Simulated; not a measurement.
Reactions of Cl3H3OSi2 (`O[SiH](Cl)[SiH](Cl)Cl`).

Calculated with an electronic-structure code (gas phase, PBE0-D4/def2-TZVP geometries, no zero-point term in ΔE). CBS: MP2 limit from def2 TZ/QZ plus the TZ coupled-cluster correction, frozen cores. This one scheme is used for every species. Functionals use def2-TZVPP. def2 core potentials past Kr. For I outer-core shells are correlated without core-valence functions, which leaves a few kJ/mol of doubt a bond. One conformer a species, not always the lowest.

```json
{"reaction": "`O[SiH](Cl)[SiH](Cl)Cl` + `F[SiH]` → `O[Si@H](Cl)[Si@H](F)Cl` + `[SiH]Cl`", "PBE0-D4 (eV)": "-0.08", "CCSD/CBS(def2) (eV)": "-0.08", "ωB97M-V (eV)": "-0.06", "CCSD(T)/CBS(def2) (eV)": "-0.07"}
{"reaction": "`O[SiH](Cl)[SiH](Cl)Cl` + `OC1=CN1` → `O[SiH](Cl)Cl` + `O[SiH](Cl)C1=CN1`", "PBE0-D4 (eV)": "-1.95", "CCSD/CBS(def2) (eV)": "-2.31", "ωB97M-V (eV)": "-2.20", "CCSD(T)/CBS(def2) (eV)": "-2.28"}
{"reaction": "`O[SiH](Cl)[SiH](Cl)Cl` + `NC(=O)CO` → `Cl[SiH2][SiH](Cl)Cl` + `NC(=O)C(O)O`", "PBE0-D4 (eV)": "1.36", "CCSD/CBS(def2) (eV)": "1.49", "ωB97M-V (eV)": "1.42", "CCSD(T)/CBS(def2) (eV)": "1.47"}
{"reaction": "`O[SiH](Cl)[SiH](Cl)Cl` + `CO[Si](S)(Cl)Cl` → `CO[Si@H](Cl)[Si@H](O)Cl` + `S[Si](Cl)(Cl)Cl`", "PBE0-D4 (eV)": "0.12", "CCSD/CBS(def2) (eV)": "0.13", "ωB97M-V (eV)": "0.12", "CCSD(T)/CBS(def2) (eV)": "0.12"}
{"reaction": "`O[SiH](Cl)[SiH](Cl)Cl` + `C=C[SiH](O)I` → `C=C[Si@H](O)[Si@@H](O)Cl` + `Cl[SiH](Cl)I`", "PBE0-D4 (eV)": "0.24", "CCSD/CBS(def2) (eV)": "0.23", "ωB97M-V (eV)": "0.24", "CCSD(T)/CBS(def2) (eV)": "0.23"}
{"reaction": "`O[SiH](Cl)[SiH](Cl)Cl` + `O[SiH](Cl)Cl` → `O[SiH](Cl)[Si](O)(Cl)Cl` + `Cl[SiH2]Cl`", "PBE0-D4 (eV)": "0.02", "CCSD/CBS(def2) (eV)": "0.03", "ωB97M-V (eV)": "0.02", "CCSD(T)/CBS(def2) (eV)": "0.03"}
```

Largest T1 diagnostic: 0.015, for `F[SiH]`.

Wall times of runs on species here (3 to 14 atoms): PBE0-D4/def2-TZVPP single point (18 runs), 0.4 to 8.5 s each on 2 to 4 threads, plus one NVIDIA H100 GPU for 5 of the runs; PBE0-D4/def2-TZVP vibrational analysis (9 runs), 3.7 s to 2.5 min each on 2 to 4 threads. They ran on various AMD EPYC, Arm Neoverse and Intel Xeon processors (where recorded). Some hosts and some GPUs were shared with other jobs. The program was a development build.
